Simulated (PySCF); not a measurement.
# Electron correlation in Md⁸⁸⁺ (mendelevium, charge +88)

[Ne] 3s2 3p1, 2P determinant. Computed with PySCF 2.14 in an even-tempered Gaussian basis (16 s from 34 bohr⁻², ratio 2.5; 13 p from 44 bohr⁻², ratio 2.5; 4 d from 160 bohr⁻², ratio 2.7; 4 f from 250 bohr⁻², ratio 2.7), with scalar relativity by spin-free X2C-1e. Frozen: 1s2; 11 electrons correlated; the 18 highest virtual orbitals of each spin left out.

```csv
level,correlation energy (mhartree)
CCSD,-553.46
(T),-0.14
CCSD(T),-553.60
```

Diagnostics: T1 = 9.2e-05, D1 = 0.0004, largest double amplitude 0.014.

Spin-orbit coupling, absent here, splits the open shell strongly.

Cost of the coupled-cluster step: of the order of 40 core-seconds, for 11 correlated electrons.

Iterations:

```
CC2 = 0
CCSD nocc = (np.int64(6), np.int64(5)), nmo = (84, 84)
frozen orbitals [[0, 85, 86, 87, 88, 89, 90, 91, 92, 93, 94, 95, 96, 97, 98, 99, 100, 101, 102], [0, 85, 86, 87, 88, 89, 90, 91, 92, 93, 94, 95, 96, 97, 98, 99, 100, 101, 102]]
max_cycle = 100
direct = 0
conv_tol = 1e-08
conv_tol_normt = 1e-06
diis_space = 8
diis_start_cycle = 0
Init t2, MP2 energy = -0.548197235885935
Init E_corr(UCCSD) = -0.548197235885935
cycle = 1  E_corr(UCCSD) = -0.552963309700783  dE = -0.00476607381  norm(t1,t2) = 0.00179938
cycle = 2  E_corr(UCCSD) = -0.553416400625296  dE = -0.000453090925  norm(t1,t2) = 0.000174518
cycle = 3  E_corr(UCCSD) = -0.553461840755903  dE = -4.54401306e-05  norm(t1,t2) = 1.7721e-05
cycle = 4  E_corr(UCCSD) = -0.55346174309318  dE = 9.76627238e-08  norm(t1,t2) = 2.36114e-07
cycle = 5  E_corr(UCCSD) = -0.553461743374222  dE = -2.81042078e-10  norm(t1,t2) = 3.79847e-09
UCCSD converged
E(UCCSD) = -24226.7529260566  E_corr = -0.5534617433742217
UCCSD(T) correction = -0.000141762696432987
```

At this charge the one-electron X2C treatment keeps the bare 1/r₁₂, with no two-electron picture change or Breit term. The effect here is smaller than on the frozen 1s shell; and a scalar Hamiltonian misses the large spin-orbit splitting of the p shells, which matters for ns² → np² pairs.
